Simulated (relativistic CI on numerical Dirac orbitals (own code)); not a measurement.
Method of calculation: Dirac-Coulomb-Breit CI, KLI orbitals optimised for each configuration, model QED (radiative potential, 1s self-energy scaled to tabulated hydrogen-like ionisation energies), unscaled Slater integrals (own radial code, finite nucleus).

CI space (outside the closed core [Ar] 3d10): 4s²4p⁶4d⁸, 4s²4p⁶4d⁷4f, 4s²4p⁵4d⁹, 4s²4p⁵4d⁸4f, 4s4p⁶4d⁹, 4s4p⁶4d⁸4f, 4s²4p⁶4d⁷5s, 4s²4p⁶4d⁶4f5s, 4s²4p⁶4d⁷5p, 4s²4p⁵4d⁸5s, 4s²4p⁶4d⁷5f, 4s²4p⁶4d⁶5s5p, 4p⁶4d⁹4f, 4s²4p⁶4d⁷6p, 4s4p⁶4d⁸5p, 4p⁶4d⁹5p, 4p⁶4d¹⁰, 4p⁵4d¹⁰4f, 4p⁶4d⁹5s, 4p⁵4d¹⁰5s, 4p⁵4d⁹4f5s. Double excitations out of closed p, d and f shells are left out; levels of such configurations are missing from the list, as are those of other unlisted configurations, and high levels can miss mixing partners.

At this charge energies of transitions that change n are usually good to better than 1 %, and those within a shell (Δn = 0) to a few per cent.

Outline of the computed level scheme of Ds LXVII. Lowest level of each configuration: 4s²4p⁶4d⁸ ³F4 at 0.000 eV; 4s²4p⁶4d⁷4f ³G°4 at 364.789 eV; 4s²4p⁵4d⁹ ³F°4 at 470.331 eV.

Some strong electric-dipole decays among the lowest 45 levels: 4s²4p⁶4d⁷4f ³G°5 → 4s²4p⁶4d⁸ ³F4 (1.5e+12 s⁻¹); 4s²4p⁶4d⁷4f ³F°3 → 4s²4p⁶4d⁸ ¹D2 (1.4e+12 s⁻¹); 4s²4p⁵4d⁹ ¹D°2 → 4s²4p⁶4d⁸ ¹D2 (9.3e+11 s⁻¹); 4s²4p⁶4d⁷4f ³D°1 → 4s²4p⁶4d⁸ ¹S0 (8.4e+11 s⁻¹); 4s²4p⁶4d⁷4f ³F°4 → 4s²4p⁶4d⁸ ³F4 (6.2e+11 s⁻¹); 4s²4p⁵4d⁹ ³F°4 → 4s²4p⁶4d⁸ ³F4 (5.5e+11 s⁻¹); 4s²4p⁶4d⁷4f ³P°1 → 4s²4p⁶4d⁸ ¹D2 (5.4e+11 s⁻¹); 4s²4p⁶4d⁷4f ³D°1 → 4s²4p⁶4d⁸ ¹D2 (4.4e+11 s⁻¹).

LS names give the leading component of a level, which can be under half, so a name can repeat, a term be missing and a line seem to break the LS rules.

The calculation behind this took 2.6 s on one thread of Arm Neoverse V2. The host was shared, so the time is rough.
